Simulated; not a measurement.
Program: an electronic-structure code. Geometries: PBE0-D4/def2-TZVP. ΔE: electronic, gas phase. CBS: MP2 limit from def2 TZ/QZ plus the TZ coupled-cluster correction, frozen cores. This one scheme is used for every species. Functionals use def2-TZVPP. Each species was taken in one conformer, which may not be the lowest.

Reaction (formal exchange of groups at a C–Si bond): `BN[SiH](C)C` + `C[SiH](F)F` → `C[Si](C)(F)F` + `BN[SiH2]C`

`BN[SiH](C)C`:

Cartesian coordinates in Å:
```
B -0.010 1.657 -1.641
N 0.805 0.784 -0.920
Si 0.438 -0.118 0.541
C 0.556 -1.948 0.190
C -1.246 0.353 1.173
H -1.127 1.873 -1.263
H 0.413 2.181 -2.633
H 1.736 0.646 -1.289
H 1.479 0.230 1.553
H 0.396 -2.529 1.102
H -0.194 -2.252 -0.545
H 1.541 -2.214 -0.203
H -2.027 0.098 0.454
H -1.449 -0.184 2.103
H -1.312 1.424 1.378
```

`C[SiH](F)F`:

Cartesian coordinates in Å:
```
C -0.233 -0.610 -0.742
Si 0.249 0.514 0.632
F -0.461 0.056 1.979
F -0.257 1.990 0.325
H -1.317 -0.611 -0.878
H 0.087 -1.633 -0.531
H 0.231 -0.292 -1.679
H 1.701 0.585 0.894
```

`C[Si](C)(F)F`:

Cartesian coordinates in Å:
```
C -1.229 -0.003 1.020
Si -0.218 -0.387 -0.475
C 1.451 0.397 -0.537
F -0.045 -1.969 -0.583
F -1.038 0.051 -1.772
H -1.410 1.071 1.102
H -0.720 -0.333 1.929
H -2.196 -0.509 0.969
H 1.370 1.486 -0.514
H 1.973 0.114 -1.454
H 2.061 0.082 0.313
```

`BN[SiH2]C`:

Cartesian coordinates in Å:
```
B -0.679 -1.924 0.833
N -0.926 -0.721 0.166
Si 0.196 0.172 -0.837
C 0.799 1.719 0.010
H -1.539 -2.419 1.505
H 0.397 -2.440 0.720
H -1.846 -0.318 0.287
H -0.501 0.547 -2.099
H 1.322 -0.744 -1.138
H 1.482 2.271 -0.641
H -0.034 2.382 0.261
H 1.329 1.474 0.933
```

| level | ΔE (eV) |
| --- | --- |
| r2SCANh-D4 | -0.09 |
| BHLYP-D4 | -0.09 |

Question: What does CCSD(T)/CBS give? (Estimate.)

Answer: the program gave: -0.07 eV. The listed levels differ from it by -0.02, -0.02 eV.

Largest T1 diagnostic among the species: 0.012.

In def2-TZVPP, CCSD(T) changes the Hartree–Fock value by +0.04 eV (the triples alone add +0.01 eV) and MP2 changes it by +0.06 eV. Leaving LDA and LC-ωPBE aside and taking each functional with its dispersion term where it has one, the values, not all of them listed here, spread over 0.01 eV, from r2SCAN0-D4 to revPBE-D4.

CCSD(T)/CBS has its own doubt, a few kJ/mol and more with outer-core shells, so smaller differences from it don't rank the levels.

Wall times of runs on species here (8 to 15 atoms): revPBE-D4/def2-TZVPP single point (4 runs), 1.9 to 4.3 s each; LC-wPBE/def2-TZVPP single point (3 runs), 2.2 to 4.2 s each; PBE0-D4/def2-TZVPP single point (4 runs), 2.6 to 5 s each; r2SCANh-D4/def2-TZVPP single point (4 runs), 4.4 to 6.5 s each; PBE0-D4/def2-TZVP relaxation (4 runs), 18 to 37 s each; PBE0-D4/def2-TZVP vibrational analysis (4 runs), 2 to 3.8 min each. They ran on 2 to 4 threads of AMD EPYC 7R13 or Arm Neoverse V2 (where recorded). Some hosts were shared with other jobs. The program was a development build.
